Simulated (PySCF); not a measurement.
PySCF was given this input:
```python
from pyscf import gto, scf

mol = gto.Mole()
mol.atom = '''
    C    -0.01109338   -0.01005188    0.65819826
    Cl    0.00076126    1.66832402   -0.05198398
    Cl    1.44532711   -0.83228868   -0.06582593
    Cl   -1.44217306   -0.83248762   -0.11449536
'''
mol.basis = 'pcseg-1'
mol.charge = -1
mol.verbose = 3
mol.build()

mf = scf.RHF(mol)
mf.kernel()
```

### Question
What is the computed HOMO-LUMO gap (HF/pcseg-1 (PySCF))?

### Answer
12.15 eV. The anion's LUMO lies above zero, so it is unbound, and its energy and the gap depend strongly on the basis, which has no diffuse functions here.

### Question
What is the computed HOMO energy (HF/pcseg-1)?

### Answer
-3.65 eV

### Question
Predict the total energy from HF/pcseg-1.

### Answer
-1416.2174 Eh

### Question
Predict the number of basis functions from HF/pcseg-1.

### Answer
68
